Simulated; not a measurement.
Gas-phase electronic energies from the program, PBE0-D4/def2-TZVP geometries. CCSD(T)/CBS adds triple-zeta CCSD(T) − MP2 to the extrapolated MP2 energy (def2 sets, frozen cores). For Br outer-core shells are correlated without core-valence functions, which leaves a few kJ/mol of doubt a bond. Scalar relativity is left out up to krypton. One conformer a species, not always the lowest.

Consider the formal exchange of groups at a B–C bond: `CB(S)CF` + `CCBr` → `CB(S)Br` + `CCCF`.

```json
{"species": "`CB(S)CF`", "CCSD/CBS(def2) energy (Eh)": "-602.07668"}
{"species": "`CCBr`", "CCSD/CBS(def2) energy (Eh)": "-2652.41397"}
{"species": "`CB(S)Br`", "CCSD/CBS(def2) energy (Eh)": "-3036.39577"}
{"species": "`CCCF`", "CCSD/CBS(def2) energy (Eh)": "-218.13449"}
```

Work out ΔE.

ΔE = (-3036.39577) + (-218.13449) − (-602.07668) − (-2652.41397) = -0.03961 Eh = -104.0 kJ/mol. CCSD(T)/CBS gives -104.3 kJ/mol.

Largest T1 diagnostic among the species: 0.012.

From PBE to PBE0 (25 % exact exchange), in def2-TZVPP and without D4, ΔE moves by −4.2 kJ/mol.

Wall times of runs on species here: PBE0-D4/def2-TZVP vibrational analysis (3 runs), 60 to 71 s each. They ran on 2 to 4 threads of AMD EPYC 7R13 or Intel Xeon Platinum 8175M (where recorded), plus one NVIDIA H100 GPU for one of the runs. Some shared hosts and GPUs; development build.
